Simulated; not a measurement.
Reactions of C$_{4}$H$_{8}$S (`C=CSCC`).

Gas-phase electronic energies from the program, PBE0-D4/def2-TZVP geometries. CBS: MP2 limit from def2 TZ/QZ plus the TZ coupled-cluster correction, frozen cores. This one scheme is used for every species, atoms too. No spin–orbit coupling; open shells (•) take unrestricted orbitals. Spin–orbit coupling would lower the free atoms: a little for C, S. Each species was taken in one conformer, which may not be the lowest.

```
                                                        reaction  CCSD(T)/CBS(def2) (kJ/mol)
                                     `C=CSCC` → 4 C• + 8 H• + S•                        5073
                                           `C=CSCC` → `C=C(C)CS`                           ?
`C=CSCC` + `[SiH3][AlH][Cl]` → `C[CH2][Al]([SiH3])[Cl]` + `C=CS`                         -27
           `C=CSCC` + `CCNC(C)(C)C` → `C=CN(CC)C(C)(C)C` + `CCS`                           3
                                             `C=CSCC` → `C=CCCS`                           ?
                                           `C=CSCC` → `C=CC(C)S`                          -3
                             `C=CSCC` + `C=C` → `C=CCSC=C` + CH₄                         -17
                                            `C=CSCC` → `CC1CCS1`                         -15
                          `C=CSCC` → `C=CSC` + `[CH2]` (triplet)                         444
                                            `C=CSCC` → `C1CCSC1`                           ?
```

(1) Fill in the missing values. (Best estimate.)

Largest T1 diagnostic: 0.012, for `C=CS`.

## Answers

(1) The program gave: `C=CSCC` → `C=C(C)CS`: -11.4 kJ/mol; `C=CSCC` → `C=CCCS`: +5.5 kJ/mol; `C=CSCC` → `C1CCSC1`: -76.7 kJ/mol.

Wall-clock times of runs on species here (3 to 26 atoms): PBE0-D4/def2-TZVP relaxation (17 runs), 0.85 to 63 s each on 2 to 4 threads, plus one NVIDIA H100 GPU for 4 of the runs; PBE0-D4/def2-TZVP vibrational analysis (8 runs), 1.7 s to 3.5 min each on 2 to 4 threads. They ran on various AMD EPYC, Arm Neoverse and Intel Xeon processors (where recorded). Some hosts and some GPUs were shared, and the program was a development build.
